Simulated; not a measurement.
All-electron atom: Sc3+ in [Ne] 3s2 3p(1/2: 1, 3/2: 4) 3d(3/2: 1, 5/2: 0) (not the ground configuration). Method: Dirac Kohn-Sham, BLYP, spin-unpolarised, spherical densities, finite nucleus; Fermi nuclear charge, rms radius 3.5459 fm; computed with a radial shooting solver on a logarithmic mesh with Libxc functionals.

Normalised radial functions P(r) = r R(r) (large component), r in bohr:

```
   r/bohr * 3p1/2, o 3d3/2 (the largest magnitude, 1.02, reaches the edge; | marks zero, & curves that meet)
 0.002384                             &
 0.002688                             &
  0.00303                             &
 0.003417                             &
 0.003883                             &
 0.004378                             &
 0.004936                             &
 0.005566                             &
 0.006275                             &
 0.007075                             &
 0.007978                             &
 0.009067                             &
  0.01022                             &
  0.01153                             &
    0.013                             &
  0.01465                             o*
  0.01652                             o*
  0.01863                             o*
  0.02117                             o*
  0.02387                             o*
  0.02691                             o *
  0.03035                             o *
  0.03421                             o *
  0.03858                             o  *
  0.04349                             o  *
  0.04943                             o   *
  0.05574                             o    *
  0.06284                             o     *
  0.07085                             o      *
  0.07989                             o       *
  0.09007                             |o       *
   0.1016                             |o        *
   0.1154                             |o         *
   0.1301                             |o          *
   0.1467                             | o          *
   0.1654                             |  o          *
   0.1865                             |  o          *
   0.2103                             |   o         *
   0.2371                             |    o      *
   0.2695                             |     o    *
   0.3039                             |       &
   0.3426                             |   *    o
   0.3863                             *          o
   0.4356                         *   |            o
   0.4911                    *        |              o
   0.5537               *             |                o
   0.6293          *                  |                  o
   0.7096      *                      |                   o
      0.8   *                         |                     o
    0.902  *                          |                     o
    1.017  *                          |                     o
    1.147    *                        |                     o
    1.293      *                      |                    o
    1.469          *                  |                  o
    1.657              *              |                o
    1.868                 *           |              o
    2.106                     *       |            o
    2.375                        *    |         o
    2.677                          *  |       o
    3.019                           * |    o
    3.431                            *|   o
    3.869                             * o
    4.362                             *o
    4.918                             *o
```

3p1/2: eigenvalue -66.108 eV, 1 radial node at r = 0.389 bohr, <r> = 1.12 bohr, 90 % of the charge inside 1.71 bohr. 3d3/2: eigenvalue -33.389 eV, 0 radial nodes, <r> = 1.35 bohr, 90 % of the charge inside 2.22 bohr.

Timing: the run behind this took 0.18 s of wall time on one thread (processor not recorded).
